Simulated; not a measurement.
Results at the PBE0-D4/def2-TZVP geometry: size of the dipole moment (PBE/def2-TZVPP) 3.03 D; size of the dipole moment (ωB97M-V/def2-TZVPP) 3.45 D; size of the dipole moment (B3LYP/def2-TZVPP) 3.31 D.

Question: Which molecule gave them?
A. `C[Si](C)Cl`•
B. `[Mg][SH]`•
C. `O=C=[N][SnH2]`•
D. `C[O][In][O]C`•

Answer: C. The others give `C[Si](C)Cl`•: 2.02, 2.06, 2.05; `C[O][In][O]C`•: 1.69, 2.08, 1.98; `[Mg][SH]`•: 2.54, 3.06, 2.79.

B3LYP here is the variant with VWN-RPA as its local correlation; programs differ in this.

Wall times of runs on species here: PBE0-D4/def2-TZVP vibrational analysis (4 runs), 7.5 to 99 s each. They ran on 2 to 4 threads of Intel Xeon Platinum 8581C (where recorded), plus one NVIDIA H100 GPU for one of the runs. Some shared hosts and GPUs; development build.
